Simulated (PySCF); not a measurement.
Isomers of C5H15NSi2, one conformer each; single-point electronic energies without zero-point terms and without any empirical dispersion term.

Level: PBE0/pcSseg-1 in PySCF, non-relativistic, each on one gas-phase PBE0-D3(BJ)/def2-SVP geometry that isn't relaxed in the solvent. The solvent is an IEF-PCM continuum (cavity from Bondi-type radii × 1.2). Specific hydrogen bonds and non-electrostatic terms are outside this model.

```json
{"isomer": "`CCCN1[SiH2]CC[SiH2]1`", "relative energy, gas (kcal/mol)": "0.0", "dipole (D)": "0.18"}
{"isomer": "`CC/C=C/[SiH2]N[SiH2]C`", "relative energy, gas (kcal/mol)": "7.0", "dipole (D)": "1.62"}
{"isomer": "`CN[Si@@H]1CC[C@H](C)[SiH2]1`", "relative energy, gas (kcal/mol)": "15.7", "dipole (D)": "1.18"}
{"isomer": "`CN[Si@@H]1CC[C@@H](C)[SiH2]1`", "relative energy, gas (kcal/mol)": "16.1", "dipole (D)": "1.36"}
{"isomer": "`CN(C)[Si@H]1CCC[SiH2]1`", "relative energy, gas (kcal/mol)": "21.0", "dipole (D)": "1.03"}
{"isomer": "`C(/[SiH2]C)=C\\[SiH2]N(C)C`", "relative energy, gas (kcal/mol)": "37.1", "dipole (D)": "0.21"}
{"isomer": "`C/C=C\\C[SiH2][SiH2]NC`", "relative energy, gas (kcal/mol)": "37.2", "dipole (D)": "0.93"}
{"isomer": "`CN(C)[C@H]1CC[SiH2][SiH2]1`", "relative energy, gas (kcal/mol)": "44.1", "dipole (D)": "1.34"}
```

**Question.** How do the relative energies look in chloroform (ε = 4.711)?

**Answer.** 
```tsv
isomer	relative energy, solvent (kcal/mol)	E(solvent) − E(gas) (kcal/mol)	dipole in solvent (D)
`CCCN1[SiH2]CC[SiH2]1`	0.0	-1.0	0.21
`CC/C=C/[SiH2]N[SiH2]C`	5.9	-2.1	1.96
`CN[Si@@H]1CC[C@H](C)[SiH2]1`	15.0	-1.7	1.40
`CN[Si@@H]1CC[C@@H](C)[SiH2]1`	15.4	-1.8	1.62
`CN(C)[Si@H]1CCC[SiH2]1`	20.9	-1.2	1.24
`C(/[SiH2]C)=C\[SiH2]N(C)C`	36.8	-1.3	0.24
`C/C=C\C[SiH2][SiH2]NC`	35.9	-2.3	1.12
`CN(C)[C@H]1CC[SiH2][SiH2]1`	43.7	-1.5	1.69
```

The lowest stays, but the order above it changes. Conformers: `[CH3:1][CH2:2][CH2:3][N:4]1[SiH2:5][CH2:6][CH2:7][SiH2:8]1` with C1–C2–C3–N4 179°, C2–C3–N4–Si5 86°, C3–N4–Si5–C6 170°, N4–Si5–C6–C7 31°, Si5–C6–C7–Si8 -37°, C6–C7–Si8–N4 28°; `[CH3:1][CH2:2]/[CH:3]=[CH:4]/[SiH2:5][NH:6][SiH2:7][CH3:8]` with C1–C2–C3–C4 -121°, C3–C4–Si5–N6 -120°, C4–Si5–N6–Si7 -125°, Si5–N6–Si7–C8 -113°; `[CH3:1][NH:2][Si@@H:3]1[CH2:4][CH2:5][C@H:6]([CH3:7])[SiH2:8]1` with C1–N2–Si3–C4 158°, N2–Si3–C4–C5 -83°, Si3–C4–C5–C6 -55°, C4–C5–C6–C7 -179°, C5–C6–Si8–Si3 -26°; `[CH3:1][NH:2][Si@@H:3]1[CH2:4][CH2:5][C@@H:6]([CH3:7])[SiH2:8]1` with C1–N2–Si3–C4 163°, N2–Si3–C4–C5 -141°, Si3–C4–C5–C6 52°, C4–C5–C6–C7 178°, C5–C6–Si8–Si3 28°; `[CH3:1][N:2]([CH3:3])[Si@H:4]1[CH2:5][CH2:6][CH2:7][SiH2:8]1` with C1–N2–Si4–C5 50°, N2–Si4–C5–C6 144°, Si4–C5–C6–C7 -53°, C5–C6–C7–Si8 53°, C6–C7–Si8–Si4 -27°; `[CH3:1][SiH2:2]/[CH:3]=[CH:4]/[SiH2:5][N:6]([CH3:7])[CH3:8]` with C1–Si2–C3–C4 -119°, C3–C4–Si5–N6 123°, C4–Si5–N6–C7 150°; `[CH3:1]/[CH:2]=[CH:3]\[CH2:4][SiH2:5][SiH2:6][NH:7][CH3:8]` with C2–C3–C4–Si5 -98°, C3–C4–Si5–Si6 64°, C4–Si5–Si6–N7 179°, Si5–Si6–N7–C8 -53°; `[CH3:1][N:2]([CH3:3])[C@H:4]1[CH2:5][CH2:6][SiH2:7][SiH2:8]1` with C1–N2–C4–C5 75°, N2–C4–C5–C6 -176°, C4–C5–C6–Si7 -53°, C5–C6–Si7–Si8 27°, C6–Si7–Si8–C4 0°. `C/C=C\C[SiH2][SiH2]NC` gains most from the continuum, while `CC/C=C/[SiH2]N[SiH2]C` has the largest gas-phase dipole. The gains span 1.3 kcal/mol, the gas-phase energies 44.1 kcal/mol.

Time and hardware: 16 timed runs behind this (PBE0/pcSseg-1 NMR shielding; inputs of 23 atoms) took 33 to 90 s of wall time each (median 70 s), on one thread of various Arm Neoverse and Intel Xeon processors. The hosts were shared with other jobs, which can slow a run.
